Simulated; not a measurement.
Reactions of `[F][Sn]([F])([F])[SeH]`.

Computed with an electronic-structure code on PBE0-D4/def2-TZVP structures; ΔE is electronic, products minus reactants. CBS: MP2 limit from def2 TZ/QZ plus the TZ coupled-cluster correction, frozen cores. This one scheme is used for every species. Functionals use def2-TZVPP. def2 core potentials past Kr. For Se, Sn outer-core shells are correlated without core-valence functions, which leaves a few kJ/mol of doubt a bond. Scalar relativity is left out up to krypton. Each species was taken in one conformer, which may not be the lowest.

```json
{"reaction": "`[F][Sn]([F])([F])[SeH]` + NH₃ → `[NH2][Sn]([F])([F])[F]` + H₂Se", "CCSD/CBS(def2) (kJ/mol)": "76", "PBE-D4 (kJ/mol)": "82", "MP2/CBS(def2) (kJ/mol)": "81", "CCSD(T)/CBS(def2) (kJ/mol)": "76"}
{"reaction": "`[F][Sn]([F])([F])[SeH]` + `N=C=CF` → `N=C=C(F)[SeH]` + `[F][SnH]([F])[F]`", "CCSD/CBS(def2) (kJ/mol)": "120", "PBE-D4 (kJ/mol)": "104", "MP2/CBS(def2) (kJ/mol)": "117", "CCSD(T)/CBS(def2) (kJ/mol)": "117"}
{"reaction": "`[F][Sn]([F])([F])[SeH]` + H₂O → `[OH][Sn]([F])([F])[F]` + H₂Se", "CCSD/CBS(def2) (kJ/mol)": "71", "PBE-D4 (kJ/mol)": "74", "MP2/CBS(def2) (kJ/mol)": "76", "CCSD(T)/CBS(def2) (kJ/mol)": "71"}
{"reaction": "`[F][Sn]([F])([F])[SeH]` + H–F → `[F][Sn]([F])([F])[F]` + H₂Se", "CCSD/CBS(def2) (kJ/mol)": "57", "PBE-D4 (kJ/mol)": "58", "MP2/CBS(def2) (kJ/mol)": "66", "CCSD(T)/CBS(def2) (kJ/mol)": "58"}
```

Largest T1 diagnostic: 0.015, for `[F][Sn]([F])([F])[F]`.

Wall times of runs on species here (2 to 7 atoms): PBE-D4/def2-TZVPP single point (11 runs), 0.2 to 2.5 s each; CCSD(T)/def2-TZVPP single point (11 runs), 0.25 s to 2.6 min each. They ran on 2 to 4 threads of various AMD EPYC, Arm Neoverse and Intel Xeon processors (where recorded). Some hosts were shared, so the times are rough. The program was a development build.
